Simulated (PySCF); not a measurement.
Compound: CH9NPSi2 (doublet state).
Atom-mapped SMILES: `[CH3:1][N:2]([SiH2:3])[SiH2:4][PH2:5]` (hydrogens: H6, H7, H8 on C1; H9, H10 on Si3; H11, H12 on Si4; H13, H14 on P5)

Structure used (GFN2-xTB), in Å, numbered top down from 1:
```xyz
14
CH9NPSi2 angstrom
C     -1.047   -0.359   -1.047
N     -0.448    0.428    0.009
Si    -1.284    1.856    0.542
Si     0.858   -0.222    0.939
P      2.012   -1.616   -0.381
H     -1.889   -0.950   -0.676
H     -1.411    0.290   -1.844
H     -0.310   -1.045   -1.470
H     -2.050    1.599    1.758
H     -2.095    2.336   -0.573
H      1.595    0.950    1.417
H      0.415   -1.033    2.085
H      2.519   -0.626   -1.202
H      3.136   -1.609    0.421
```

The hyperfine couplings belong to this conformer and change with its torsions.

Computed, not measured: UKS B3LYP, pcH-1 on C H N P Si, non-relativistic, mean-field spin-orbit, GIAO in PySCF. One conformer (not necessarily the lowest) at the GFN2-xTB geometry, without solvent, vibrations or thermal averaging. A GFN2-xTB geometry isn't a minimum of the functional, and hyperfine couplings can be far from their values at a DFT geometry, by a factor of two or more for some ions and for spin on atoms past the first row. The SCF solution wasn't tested for stability.

(1) What is the g tensor, term by term?

(2) What are the electron Larmor frequencies g μB B/h along the three axes at 3350 mT?

(3) At 9.528 GHz, how far is the centre of the isotropic spectrum from where a free electron (g = 2.002319) resonates?

(4) In a frozen sample, at which fields do the three g values resonate at 9.5, 34, 94 and 263 GHz (hyperfine left aside), and which band first spreads them over more than twice a line width of 0.3 mT?

Results:

(1) 
```tsv
Δg (ppm)	1	2	3
relativistic mass correction	-138	-138	-138
gauge correction	33	32	46
orbital Zeeman/spin–orbit	-671	237	1887
total	-776	130	1795
```

So g = 2.00154, 2.00245, 2.00411 and g_iso = 2.00270; the tensor is rhombic: the two nearest values differ by 35 % of g3 − g1. 

(2) 93.8472, 93.8897, 93.9677 GHz for g1, g2 and g3, a range of 120.5 MHz.

(3) B = hν/(g μB) with μB/h = 13.99624 MHz/mT gives 339.98 mT for the free electron and 339.92 mT at g_iso, 0.06 mT lower.

(4) 
```json
{"band": "X", "GHz": "9.5", "B(g3) mT": "338.68", "B(g2) mT": "338.96", "B(g1) mT": "339.12", "spread mT": "0.44"}
{"band": "Q", "GHz": "34.0", "B(g3) mT": "1212.12", "B(g2) mT": "1213.13", "B(g1) mT": "1213.68", "spread mT": "1.56"}
{"band": "W", "GHz": "94.0", "B(g3) mT": "3351.15", "B(g2) mT": "3353.94", "B(g1) mT": "3355.45", "spread mT": "4.30"}
{"band": "J", "GHz": "263.0", "B(g3) mT": "9376.09", "B(g2) mT": "9383.88", "B(g1) mT": "9388.13", "spread mT": "12.04"}
```

The spread grows in proportion to the frequency. Q band is the first where it exceeds 0.6 mT.

The largest Mulliken spin population is on Si3 (+0.90). The angles at Si3 add up to 332.7°, so it is pyramidal.

The HOMO–LUMO gaps are 5.38 eV among the α and 4.31 eV among the β orbitals.

The PySCF run behind this (14 atoms in its input) took 59 s (wall time) on one thread of Arm Neoverse V1, with a peak memory of 0.93 GiB. The host was shared with other jobs, which can slow a run.
